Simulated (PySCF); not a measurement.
NMR data simulated for an unnamed compound:

¹H NMR (300 MHz, computed): δ 7.37 (br s, 1H), 5.21 (br, 1H), 5.14 (br, 2H), 3.14 (s, 3H), 2.97 (s, 2H).

¹³C{¹H} NMR (computed): δ 62.7 (CH2), 57.1 (CH3).

Computed data (PySCF 2.14): B3LYP/pcJ-1 coupling constants (spin–dipole term only in couplings to heteroatoms), PBE0-D3(BJ)/def2-SVP structure, GIAO HF/pcSseg-2 shieldings. Single conformer, averaged over atoms made equivalent by symmetry, fast rotation or ring inversion, non-relativistic Hamiltonian, no solvent model.

Chemical shifts δ = σref − σ; ¹H (σ = 31.68 ppm) and ¹³C (σ = 191.47 ppm) vs TMS, all at this level.

**Question.** Which of these does the molecule contain: an NH or NH2 group, a nitrile, a methoxy group, an S-methyl group, an N-methyl group?

**Answer.** 
- An NH or NH2 group: yes (δH 7.37 (br s)).
- A nitrile: no.
- A methoxy group: yes (δC 57.1; δH 3.14 (s)).
- An S-methyl group: no.
- An N-methyl group: no.

The data belong to `BNBCOC`, C$_{2}$H$_{9}$B$_{2}$NO; they needn't prove each group on their own.

Carbon signals by region: 2 at 50–100 ppm.

OH and NH positions are those of a molecule without intermolecular hydrogen bonds; in solution they move with solvent, concentration and temperature, and exchange usually removes their couplings. Hydrogens on boron are broadened and split by ¹¹B (spin 3/2, 80 %) and 10B (spin 3). A carbon bonded to boron is broadened by the quadrupolar boron nucleus and is often missing from a measured spectrum. Shifts are as computed, not scaled to solution data. Of 1309 compounds with measured shifts, 239 miss one by over three times the rms of a fit or turn the order of signals round; such compounds aren't used in these exercises. Couplings to exchangeable protons are dropped. Only one conformer was computed, so three-bond couplings in flexible chains and rings are approximate.

Wall times with 15 atoms in the input: B3LYP/pcJ-1 indirect spin-spin coupling, 70 s; HF/pcSseg-2 NMR shielding, 73 s. They ran on one thread of Arm Neoverse V1. This isn't a like-for-like benchmark. The hosts were shared with other jobs, which can slow a run.
